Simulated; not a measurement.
All-electron atom: the rutherfordium ion Rf9+ in [Hg] 5f10 6p(up 3, down 2) (not the ground configuration).

All-electron calculation, scalar-relativistic Kohn-Sham, PBEsol, spin-polarised, spherical densities, point nucleus; open shells are filled with parallel spins first (spin-orbit coupling, left out, can overturn this in heavy ions). Program: a radial shooting solver on a logarithmic mesh with Libxc functionals.

Energy parts (eV):
| part | energy |
|---|---|
| total | -1047466.80 |
| kinetic | 1321711.52 |
| electron-nucleus | -2720728.85 |
| Hartree | 367303.30 |
| exchange-correlation | -15752.77 |

Orbitals (lengths in bohr, moments of r in powers of bohr; <r^-3> diverges for s and p1/2):
orbital	occ.	eigenvalue (eV)	<1/r>	<r^-3>
1s up	1	-158417.8	158.3	-
1s down	1	-158417.7	158.3	-
2s up	1	-31252.41	37.28	-
2s down	1	-31252.33	37.28	-
2p up	3	-24557.00	28.35	81790
2p down	3	-24556.89	28.35	81790
3s up	1	-8300.538	13.48	-
3s down	1	-8299.657	13.49	-
3p up	3	-6494.624	11.04	20850
3p down	3	-6493.670	11.04	20850
3d up	5	-5241.410	10.07	2027
3d down	5	-5240.629	10.07	2027
4s up	1	-2372.188	5.906	-
4s down	1	-2371.555	5.905	-
4p up	3	-1786.595	4.963	5847
4p down	3	-1786.036	4.963	5846
4d up	5	-1309.053	4.467	530.1
4d down	5	-1308.427	4.467	530.1
4f up	7	-839.0639	4.125	123.5
4f down	7	-838.1619	4.126	123.5
5s up	1	-676.9878	2.762	-
5s down	1	-674.4673	2.767	-
5p up	3	-486.0427	2.316	1582
5p down	3	-482.9963	2.320	1588
5d up	5	-317.3828	1.971	124.3
5d down	5	-314.0243	1.974	124.8
5f up	7	-159.8086	1.539	19.68
5f down	3	-156.3285	1.538	19.70
6s up	1	-212.9868	1.265	-
6s down	1	-209.7536	1.261	-
6p up	3	-159.4227	1.036	349.2
6p down	2	-156.7104	1.028	342.9

The highest occupied level is 5f down at -156.33 eV. Summed over all electrons, <r^2> = 31.23 bohr^2, which gives a Langevin (diamagnetic) susceptibility term of -24.7 x 10^-6 cm^3/mol.

Run time: the calculation behind this took 0.47 s of wall time on one thread (processor not recorded).
